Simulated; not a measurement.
InH2(CF3) (CH₂F₃In). Total charge 0; singlet. Geometry PBE0-D4/def2-SVP, basis def2-TZVP.

```xyz
7

In   -0.594   -0.854    0.731
H    -1.533   -2.044   -0.088
H    -0.339   -0.731    2.430
C     0.430    0.657   -0.547
F    -0.252    0.952   -1.667
F     1.635    0.196   -0.941
F     0.653    1.823    0.082
```

```tsv
run	HOMO (eV)	LUMO (eV)
A	-6.73	-2.99
B	-7.92	-2.59
C	-7.69	-2.63
D	-8.09	-2.27
E	-9.44	-1.68
F	-7.52	-2.47
```

In the def2 sets In takes a core potential; there is no spin–orbit coupling. B3LYP takes the VWN-RPA correlation. HSE06 is defined as in plane-wave codes, on full-range PBE exchange.

Question: The runs used B3LYP, BHLYP, HSE06, PBE, PBE0, r2SCANh. Estimate which is which.

Answer: A PBE (0 % exact exchange); B B3LYP (20 % exact exchange); C HSE06 (range-separated); D PBE0 (25 % exact exchange); E BHLYP (50 % exact exchange); F r2SCANh (10 % exact exchange). Exact exchange lowers occupied and raises empty levels; among semilocal functionals meta-GGAs tend to open the gap a little, and such runs are hard to tell apart. The gap grows from 3.74 eV (PBE) to 7.77 eV (BHLYP).

Run times: 6 timed runs behind this (inputs of 7 atoms) took 1.1 to 2.5 s of wall time each (median 1.7 s), on 4 threads of Arm Neoverse V2. Among them: PBE0-D4/def2-TZVP single point, 2.3 s. The hosts were shared with other jobs. The program was a development build.
